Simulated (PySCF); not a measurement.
# Cf(96+): ionisation energy

Cf(96+) 1s2 (1S) → Cf(97+) 1s1 (2S), as a difference of total energies. Computed with PySCF 2.14 in an uncontracted even-tempered set (16 s from 380 bohr⁻², ratio 2.2; 7 p from 570 bohr⁻², ratio 2.4; 4 d from 1700 bohr⁻², ratio 2.4; 3 f from 2600 bohr⁻², ratio 2.4; 3 g from 3900 bohr⁻², ratio 2.4), with scalar relativity by spin-free X2C-1e. Correlated levels: nothing frozen; virtual orbitals above 40 to 60 times the deepest correlated orbital energy dropped. The calculations carry no spin-orbit coupling.

```
                 method  ionisation energy (eV)  difference from reference (eV)
                    UHF                151092.3                          +499.3
    MP2 (all electrons)                151095.3                          +502.3
SCS-MP2 (all electrons)                151095.9                          +502.9
   CCSD (all electrons)                151095.3                          +502.3
```

Reference: 150593 ± 5 eV (theoretical estimate listed by NIST; NIST Atomic Spectra Database, ionization energies).

For this ion Breit and QED terms and the two-electron picture change, all absent here, outweigh the differences among the correlated methods.

With two correlated electrons CCSD is exact in that space.
